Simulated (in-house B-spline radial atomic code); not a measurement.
## Ionising the astatine ion At⁴⁺ with different functionals

Computed with a radial B-spline atomic code at the basis-set limit: four-component Dirac-Coulomb Hamiltonian, Fermi nucleus of rms radius 5.53912 fm, spin-restricted, spherical fractional occupations for the functionals, and exact exchange of hybrids averaged over the configuration. The ionisation energy is the difference of two self-consistent energies, [Xe] 4f14 5d10 6s2 6p1 → [Xe] 4f14 5d10 6s2, without Breit or QED terms; ε is the level of the shell that loses the electron (mean over j). The electron is taken from both j subshells in proportion to 2j + 1, so the result is a j average, not the step between ground levels.

| method | rung | ΔSCF (eV) | -ε(6p) (eV) |
| --- | --- | --- | --- |
| BHandHLYP | global hybrid | 47.69 | 45.21 |
| B97-1 | global hybrid | 47.43 | 43.47 |
| CAM-B3LYP | range-separated hybrid | 47.87 | 45.47 |
| LC-wPBE | range-separated hybrid | 47.60 | 46.68 |

(1) Among the functionals, which spreads more, the ΔSCF values or the orbital energies?

(2) How do they compare with the NIST value?

Answers

(1) The orbital energies: ΔSCF values span about 0.44 eV and the orbital energies 3.21 eV; here energy differences depend much less on the functional than eigenvalues do.

(2) NIST lists 50.390 eV (semi-empirical, ground level to ground level). Errors run from -2.96 to -2.52 eV. The correlated functionals all miss on the same side by more than they spread, so the cause is common to them (Breit-QED terms, spin polarisation, the choice among j levels, multiplet and fine-structure energies, or a listed next ion that isn't the cheapest removal here) and closeness doesn't rank the functionals.

Cost: 4 timed runs behind this took 3.1 to 16 s of wall time each, on one thread (processor not recorded).
